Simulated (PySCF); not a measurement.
Several orderings of computed values.

All species are isolated and taken at one optimised geometry, non-relativistic unless stated; the electronic structure was computed with PySCF and density fitting.

The conformers computed, where there is a choice (atom-mapped SMILES and torsion angles):
- `[CH3:1][CH2:2][c:3]1[cH:4][cH:5][cH:6][c:7]([CH3:8])[c:9]1[NH2:10]`: C1–C2–C3–C4 102°, H–N10–C9–C7 160°, H–N10–C9–C7 26°
- `[CH3:1][C:2](=[O:3])[c:4]1[n:5][cH:6][c:7]([CH3:8])[n:9][n:10]1`: C1–C2–C4–N5 -176°
- `[CH3:1][S:2][CH2:3][P@:4]([CH3:5])(=[O:6])[CH2:7][C:8]#[N:9]`: C1–S2–C3–P4 -78°, S2–C3–P4–C5 -170°, C3–P4–C7–C8 -62°
- `[O:1]=[S@:2]1[CH:3]=[C:4]([CH2:5][F:6])[CH2:7][CH2:8]1`: C3–C4–C5–F6 -2°
- `[CH2:1]=[CH:2][c:3]1[cH:4][c:5]([S:6][CH3:7])[n:8][n:9][n:10]1`: C1–C2–C3–C4 180°, C4–C5–S6–C7 180°
- `[CH3:1][c:2]1[n:3][n:4][c:5]([CH:6]=[O:7])[c:8]([CH3:9])[n:10]1`: N4–C5–C6–O7 180°
- `[CH3:1][C:2]([CH3:3])([CH3:4])[c:5]1[cH:6][cH:7][n:8][cH:9][cH:10]1`: C1–C2–C5–C6 0°
- `[CH:1]#[C:2][SiH2:3][Si@H:4]1[CH2:5][C@H:6]([S:7][SiH3:8])[CH2:9]1`: C2–Si3–Si4–C5 -37°, C5–C6–S7–Si8 76°
- `[O:1]=[CH:2]/[C:3]([F:4])=[CH:5]\[F:6]`: O1–C2–C3–F4 180°
- `[CH3:1][CH2:2][N:3]([CH3:4])[P:5]([CH3:6])[CH:7]([CH3:8])[CH3:9]`: C1–C2–N3–C4 -79°, C2–N3–P5–C6 120°, N3–P5–C7–C8 61°
- `[CH2:1]=[C:2]([S-:3])[N:4]([CH3:5])[CH3:6]`: C1–C2–N4–C5 -142°

The conformers of `O[Si@]1(O[SiH3])SC[SiH2]S1` aren't listed.

Problem. Rank by HOMO energy, highest first (PBE0/pcSseg-1 at GFN2-xTB geometries).
A. `C(C1CC[S@](C=1)=O)F`
B. `CCc1cccc(C)c1N`
C. `CC(=O)c1ncc(C)nn1`
D. `CSC[P@](C)(=O)CC#N`
E. `C=Cc1cc(SC)nnn1`

Solution. B (-5.77 eV), A (-6.62 eV), D (-6.78 eV), E (-6.94 eV), C (-7.06 eV).

Problem. Give the two extremes of that set in hartree.

Solution. `CC(=O)c1ncc(C)nn1`: -0.260 Eh; `CCc1cccc(C)c1N`: -0.212 Eh.

Problem. Rank by dipole moment, highest first (PBE0/pcSseg-1 at GFN2-xTB geometries).
A. `C#C[SiH2][Si@H]1C[C@H](S[SiH3])C1`
B. `CSC[P@](C)(=O)CC#N`
C. `CC(C)(C)c1ccncc1`
D. `C=Cc1cc(SC)nnn1`
E. `CC(=O)c1ncc(C)nn1`
F. `Cc1nnc(C=O)c(C)n1`

Solution. E (3.81 D), D (3.34 D), C (2.89 D), F (2.26 D), B (1.91 D), A (1.44 D).

Problem. Give the two extremes of that set in atomic units.

Solution. `C#C[SiH2][Si@H]1C[C@H](S[SiH3])C1`: 0.57 au; `CC(=O)c1ncc(C)nn1`: 1.50 au.

Problem. Rank by HOMO–LUMO gap, highest first (PBE0/pcSseg-1 at GFN2-xTB geometries).
A. `Cc1nnc(C=O)c(C)n1`
B. `[SiH2]1S[Si@](O[SiH3])(O)SC1`
C. `C=Cc1cc(SC)nnn1`
D. `C#C[SiH2][Si@H]1C[C@H](S[SiH3])C1`
E. `CSC[P@](C)(=O)CC#N`
F. `O=C/C(F)=C\F`

Solution. E (6.99 eV), B (6.58 eV), D (6.18 eV), F (5.79 eV), C (4.85 eV), A (4.45 eV).

Problem. Rank by smallest rotational constant, lowest first (GFN2-xTB).
A. `C(C[P@@](CSC)(C)=O)#N`
B. `CCN(C)P(C)C(C)C`
C. `O=[S@@]1[C]=C[C@@H](F)C1` [radical]
D. `O=C/C(F)=C\F`
E. `C#C[SiH2][Si@H]1C[C@H](S[SiH3])C1`
F. `C=Cc1cc(SC)nnn1`
G. `O=[S@]1C=C(CF)CC1`
H. `C=C([S-])N(C)C`

Solution. E (0.376 GHz), F (0.546 GHz), A (0.697 GHz), B (0.774 GHz), G (0.922 GHz), C (1.438 GHz), H (1.632 GHz), D (2.001 GHz).

Time and hardware: 13 timed runs behind this (inputs of 8 to 27 atoms) took 6.4 s to 2.2 min of wall time each (median 62 s), on one thread of various AMD EPYC, Arm Neoverse and Intel Xeon processors (where recorded). Some hosts were shared, so the times are rough.
